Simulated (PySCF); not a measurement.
# Deuteron quadrupole couplings in `C1CC(NN2CCCC2)C1`

C₈H₁₆N₂.
Cartesian coordinates in Å at the GFN2-xTB level; atoms count from 1:
```xyz
26
C8H16N2 angstrom
C      3.4127   -0.2271   -0.0893
C      2.4864   -0.7261   -1.2078
C      1.3861    0.2250   -0.6996
N      0.0708   -0.3474   -0.6364
N     -0.9594    0.6131   -0.5396
C     -1.2957    1.0280    0.8185
C     -2.2752   -0.0262    1.3721
C     -2.9352   -0.6154    0.1140
C     -2.2106    0.0812   -1.0594
C      2.2144    0.4480    0.5924
H      3.9203   -0.9961    0.4894
H      4.1493    0.4897   -0.4453
H      2.8243   -0.5669   -2.2285
H      2.1993   -1.7686   -1.0877
H      1.3046    1.1333   -1.2984
H      0.0164   -1.0683    0.0866
H     -1.7894    2.0002    0.7440
H     -0.3954    1.1423    1.4210
H     -2.9989    0.4241    2.0483
H     -1.7356   -0.7958    1.9263
H     -4.0045   -0.4148    0.0861
H     -2.7928   -1.6946    0.0662
H     -2.7998    0.9274   -1.4208
H     -2.0007   -0.5873   -1.8920
H      1.8347   -0.1348    1.4323
H      2.3527    1.4798    0.9096
```

Level: PBE0/pcSseg-1 (PySCF, non-relativistic); Q(2H) = 0.00286 b; rigid geometry, the same for H and D, with no vibrational averaging.

Problem. Rank these positions by the coupling χzz of a deuteron there, largest first.
A. H22 (methylene hydrogen)
B. H16 (N–H hydrogen)
C. H23 (methylene hydrogen)
D. H13 (methylene hydrogen)

Solution. B (250 kHz), D (214 kHz), A (208 kHz), C (202 kHz).

Problem. Give the electric field gradient Vzz (the principal value of largest size), its asymmetry and the 2H coupling at each hydrogen.

Solution. 
```tsv
atom	bonded to	bond length (Å)	Vzz (au)	η	χzz (kHz)
H11	C1	1.088	0.3153	0.01	212
H12	C1	1.088	0.3149	0.01	212
H13	C2	1.087	0.3179	0.00	214
H14	C2	1.088	0.3144	0.02	211
H15	C3	1.091	0.3000	0.05	202
H16	N4	1.022	0.3726	0.21	250
H17	C6	1.093	0.2996	0.03	201
H18	C6	1.089	0.3063	0.04	206
H19	C7	1.088	0.3141	0.01	211
H20	C7	1.091	0.3080	0.00	207
H21	C8	1.088	0.3130	0.01	210
H22	C8	1.090	0.3100	0.01	208
H23	C9	1.093	0.3009	0.03	202
H24	C9	1.088	0.3067	0.02	206
H25	C10	1.090	0.3105	0.01	209
H26	C10	1.088	0.3156	0.01	212
```

Problem. Average by the element that carries the hydrogen.

Solution. on C: 208 kHz over 15 positions, mean bond length 1.089 Å; on N: 250 kHz over 1 position, mean bond length 1.022 Å.

Problem. Give the 2H NMR doublet splittings at H22 for a magnetic field along the z, y and x axes of the gradient: 3χ/2, 3χ(1 + η)/4, 3χ(1 − η)/4.

Solution. With |χ| = 208.3 kHz and η = 0.013: 312, 158 and 154 kHz, to first order and without motion.

The structure is a single GFN2-xTB conformer in the gas phase; no vibrational or solvent corrections. GFN2-xTB bond lengths can be off by several hundredths of an ångström, more for odd bonds, and the gradients follow them. The small basis limits the accuracy of the gradients.

These values come from a run that also computed NMR shieldings. Time: 66 s of wall time; peak memory 1.1 GiB. Hardware: one thread, Arm Neoverse V1 (aarch64), shared host with 32 logical CPUs at a one-minute load of 29.
